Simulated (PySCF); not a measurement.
Choosing a molecule for a target property.

Species are written as SMILES; each is one conformer at its optimised geometry, gas phase, non-relativistic unless stated. Electronic properties by PySCF.

The conformers computed, where there is a choice (atom-mapped SMILES and torsion angles):
- `[OH:1][P:2]([OH:3])[OH:4]`: H–O1–P2–O3 80°, H–O3–P2–O1 179°, H–O4–P2–O1 80°

The conformers of `C=CN1C=C(C)CC1`, `[H]/N=C/[C@@H]1C[C@@H]2C[C@@H]2C1`, `FC[C@@H]1CC[C@@H]2O[C@H]12`, `O=C(F)C1CCCC1` and `C=N[C@H]1CCCC1=C` aren't listed.

(1) Wanted: HOMO–LUMO gap above 7 eV (PBE0/def2-SVPD) and HOMO energy below -8.3 eV (PBE0/def2-SVPD), at GFN2-xTB geometries. Which candidate meets both?
A. `[H]/N=C/[C@@H]1C[C@@H]2C[C@@H]2C1`
B. `FC(C1CCCC1)=O`
C. `C=CN1C=C(C)CC1`
D. `FC[C@@H]1CC[C@@H]2O[C@H]12`
E. `C=N[C@H]1CCCC1=C`

(2) Wanted: static isotropic polarisability between 85 au and 94 au (PBE0/def2-SVPD) and lowest triplet excitation (Tamm–Dancoff) below 6 eV (TDA PBE0/def2-SVPD), at GFN2-xTB geometries. Which candidate meets both?
A. `[H]/N=C/[C@@H]1C[C@@H]2C[C@@H]2C1`
B. `OP(O)O`
C. `FC[C@@H]1CC[C@@H]2O[C@H]12`
D. `C=CN1C=C(C)CC1`
E. `C=N[C@H]1CCCC1=C`

Results:

(1) B. Computed values:
```
                          species  HOMO–LUMO gap  HOMO energy
                   C=CN1C=C(C)CC1        5.58 eV     -4.98 eV
                 C=N[C@H]1CCCC1=C        6.58 eV     -6.98 eV
[H]/N=C/[C@@H]1C[C@@H]2C[C@@H]2C1        7.11 eV     -7.29 eV
                    FC(C1CCCC1)=O        8.36 eV     -8.88 eV
       FC[C@@H]1CC[C@@H]2O[C@H]12        8.53 eV     -7.82 eV
```

(2) E. Computed values:
```csv
species,static isotropic polarisability,lowest triplet excitation (Tamm–Dancoff)
OP(O)O,40.1 au,5.04 eV
FC[C@@H]1CC[C@@H]2O[C@H]12,69.2 au,7.31 eV
[H]/N=C/[C@@H]1C[C@@H]2C[C@@H]2C1,82.0 au,4.39 eV
C=N[C@H]1CCCC1=C,88.9 au,4.00 eV
C=CN1C=C(C)CC1,98.8 au,3.34 eV
```

Run times: 6 timed runs behind this (TDDFT PBE0/def2-SVPD; inputs of 7 to 19 atoms) needed 8.3 to 93 s of wall time each (median 57 s), on one thread of various AMD EPYC and Arm Neoverse processors. The hosts were shared, so the times are rough.
